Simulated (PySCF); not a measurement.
## Spin-rotation constants: Cu(CO)(NCS), C$_{2}$CuNOS

Cartesian coordinates in Å; atom numbers follow the order of the lines, from 1:
```xyz
6

Cu    0.0063    0.0098    0.7490
C     0.0065    0.0015    2.5115
O    -0.0091   -0.0061    3.6494
N    -0.0034    0.0070   -0.9918
C    -0.0020   -0.0020   -2.1793
S     0.0018   -0.0102   -3.7388
```

Computed with GIAO PBE/def2-SVP (def2-TZVP on Cu) magnetisability, rotational g tensor and spin-rotation constants, non-relativistic, gas phase in PySCF. Geometry: GFN2-xTB.

Question: Give the nuclear spin-rotation constants along the inertial axes (H = +C I·J) beside the isotropic shieldings.

Answer: Rotational constants –, 0.6032, 0.6032 GHz. A star marks the isotopologue with that one atom substituted, in its own axes.
```csv
atom,isotope,Caa (kHz),Cbb (kHz),Ccc (kHz),mean (kHz),σ (ppm)
Cu1,63Cu,–,2.495,2.495,2.495,692.7
N4,14N,–,0.079,0.079,0.079,125.9
C2,13C*,–,0.305,0.305,0.305,36.6
O3,17O*,–,-0.281,-0.281,-0.281,9.8
C5,13C*,–,0.273,0.273,0.273,61.9
S6,33S*,–,0.108,0.108,0.108,791.7
```
For the geometry as given, no vibrational averaging.

Run time: the PySCF run behind this (6 atoms in its input) took 18 s of wall time on one thread of Arm Neoverse V2, with a peak memory of 0.94 GiB. The host was shared with other jobs.
